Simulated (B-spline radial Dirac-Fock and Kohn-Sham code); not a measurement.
Md: input and output of one calculation

ΔSCF core binding energies without Breit or QED terms, calculated with a B-spline atomic structure program.

Input (task.json):

```json
{"items": [{"Z": 101, "q": 0, "cfg": [[1, 0, 2], [2, 0, 2], [2, 1, 6], [3, 0, 2], [3, 1, 6], [3, 2, 10], [4, 0, 2], [4, 1, 6], [4, 2, 10], [4, 3, 14], [5, 0, 2], [5, 1, 6], [5, 2, 10], [5, 3, 13], [6, 0, 2], [6, 1, 6], [7, 0, 2]], "A": 258, "rrms": 5.8921, "do": "settings", "holes": ["K", "L3", "M5"],
  "settings": [{"rel": "dirac", "method": "hf", "nuc": "fermi", "radius_factor": 1.0, "rmax": 45.0, "h": 0.3, "order": 8, "points": 10, "c_factor": 1.5, "maxit": 60, "damp": 0.5, "ndamp": 3, "tol": 1e-08}]}]}
```

Command: `python xray2_run.py task.json out`

Ground-state iterations:

```
iter   energy (Ha)        error
   1   -33406.36563533  3.93e+00
   2   -33406.70092726  1.54e-01
   3   -33406.97342826  2.08e-02
   4   -33406.97652591  1.03e-02
   5   -33406.97713180  2.72e-03
   6   -33406.97719475  8.88e-04
   7   -33406.97721139  2.88e-04
   8   -33406.97721499  1.30e-04
   9   -33406.97721597  1.67e-05
  10   -33406.97721601  4.18e-06
  11   -33406.97721601  2.77e-07
```

The ground state converged in 11 iterations, with total energy -33406.97722 Ha, virial ratio 1.91486 and highest orbital energy -4.91 eV. ΔSCF binding energies: K (1s) 131246.5 eV, L3 (2p3/2) 21295.5 eV, M5 (3d5/2) 4716.3 eV.
